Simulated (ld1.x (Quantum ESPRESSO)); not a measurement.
**Pseudopotential generation for Ga: PAW, PBEsol, fully relativistic.**

ld1.x (Quantum ESPRESSO) 7.5 input, shortened:

```
&input
   title='Ga', zed=31., rel=2, dft='PBESOL', iswitch=3,
   config='[Ar] 3d10 4s2 4p0', rel_dist='average'
 /
 &inputp
   pseudotype=3, lpaw=.true., tm=.true., lloc=-1, rcloc=1.30,
   nlcc=.true., new_core_ps=.true., rcore=1.30,
   which_augfun='PSQ', rmatch_augfun_nc=.true.
 /
4
4S  1  0   2.00   0.00  1.25  1.45  0.0
4S  1  0   0.00  -0.90  1.25  1.45  0.0
4P  2  1   0.00   0.00  1.40  1.90  0.0
4P  2  1   0.00   0.85  1.40  1.90  0.0
 &test
   configts(1)='4s2 4p0'
 /
```

Open shells are filled in proportion to 2j + 1 (rel_dist='average').

Problem. Does this generation succeed?

Solution. No. ld1.x (Quantum ESPRESSO) 7.5 stopped with "new_paw_hamiltonian: negative rho": the spherical valence density built from the smooth waves and the augmentation charge turned negative at some radius.

Cost: the calculation behind this lasted 0.16 s of wall time on one thread (processor not recorded).
